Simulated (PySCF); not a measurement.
Radial density of At⁵⁷⁺ (astatine, charge +57)

M06-L, [Ar] 3d10, closed-shell 1S. All numbers are calculated (PySCF 2.14, the spin-free X2C one-electron Hamiltonian (Gaussian nucleus), in an uncontracted even-tempered set (17 s from 15 bohr⁻², ratio 2.5; 13 p from 20 bohr⁻², ratio 2.5; 7 d from 20 bohr⁻², ratio 2.5; 4 f from 82 bohr⁻², ratio 2.7; 3 g from 120 bohr⁻², ratio 2.7)).

| r (bohr) | 4πr²ρ (e/bohr) |
| --- | --- |
| 0.0139 | 112.6 |
| 0.0234 | 106.7 |
| 0.0393 | 151.1 |
| 0.0661 | 133.9 |
| 0.111 | 125.3 |
| 0.187 | 91.90 |
| 0.315 | 6.107 |
| 0.529 | 0.01805 |

Densities and radii are taken from the X2C orbitals without a picture-change correction, which distorts them close to the nucleus.

Spin-orbit coupling, which splits the p, d and f shells strongly at this Z, is absent.
